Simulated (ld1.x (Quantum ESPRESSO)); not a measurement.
## Before and after: TM potential for At (Z = 85)

```json
{"Element": "astatine", "Generator": "ld1.x (Quantum ESPRESSO) 7.5", "Type": "norm-conserving Troullier–Martins (Kleinman–Bylander form)", "Functional": "PBE", "Relativity": "fully relativistic", "Frozen core": "[Xe] 4f14 5d10", "Valence charge": "7", "Reference configuration": "6s2 6p3.5 (charge +1.5)", "Partial waves": "6s (bound): rc 1.50 bohr; 6p (bound): rc 2.25 bohr; 6d channel at -0.05 Ry: rc 1.85 bohr", "Local potential": "the d channel", "Core correction": "a·sin(br)/r model core, default radius (core density twice the valence density)"}
```

Open shells are filled in proportion to 2j + 1 (rel_dist='average').

Change: wave 6d channel at -0.05 Ry: rc 1.85 bohr becomes 6d channel at 6.63 Ry: rc 1.85 bohr.

Cutoffs: the cutoffs (Ry, on a coarse ladder) from which the occupation-weighted sum of valence levels, in a spherical-Bessel basis at the reference potential, stays within 10 and 1 mRy of its value at 400 Ry; they do not see the model core or the augmentation charge, which bear on the density cutoff. Errors are all-electron minus pseudo energies relative to the spin-unpolarised reference configuration.

Task: What does the change do?

Result: The potential gets neither clearly harder nor softer (55 Ry and 110 Ry → 60 Ry and 110 Ry); the bound ghosts move from p, s to s; of the 7 tests that both files solve, the error grows in 0 and shrinks in 4 by more than 15 % and 0.3 meV (median size 16.1 → 8.3 meV); the range in which the s phases agree widens (upper end 0.1 → 1.8); the range in which the p1/2 phases agree narrows (upper end 3.5 → 1.1).

```csv
quantity,base,changed
"cutoff, loose",55 Ry,60 Ry
"cutoff, tight",110 Ry,110 Ry
bound ghosts,"s, p1/2, p3/2",s
"error for 6s2 6p5, meV [ΔE -19.09 eV]",-13,-7.4
"error for 6s2 6p4, meV [ΔE -8.39 eV]",-2.4,-1.6
"error for 6s2 6p3, meV [ΔE 10.55 eV]",-3.6,-2.9
"error for 6s2 6p5.3, meV [ΔE -20.83 eV]",-16,-8.3
"error for 6s2 6p1, meV [ΔE 75.86 eV]",-168,-169
"error for 6s2 6p2, meV [ΔE 38.44 eV]",-45,-41
"error for 6s1 6p6, meV [ΔE -6.58 eV]",-20,-19
s: phases at 2.46 bohr within 0.05 rad from the reference energy up to (Ry; the scan ends near 5),0.1,1.8
p1/2: phases at 2.46 bohr within 0.05 rad from the reference energy up to (Ry; the scan ends near 5),3.5,1.1
p3/2: phases at 2.46 bohr within 0.05 rad from the reference energy up to (Ry; the scan ends near 5),4.1,1.2
d3/2: phases at 2.46 bohr within 0.05 rad from the reference energy up to (Ry; the scan ends near 5),n/a,to the end of the scan
d5/2: phases at 2.46 bohr within 0.05 rad from the reference energy up to (Ry; the scan ends near 5),0.2,to the end of the scan
```

 A true bound ghost makes a file unfit for plane-wave use even where its test errors are small: the radial tests pick states by their node count and pass the ghost by.

Two timed runs behind this needed 1.6 s of wall time each, on one thread (processor not recorded).
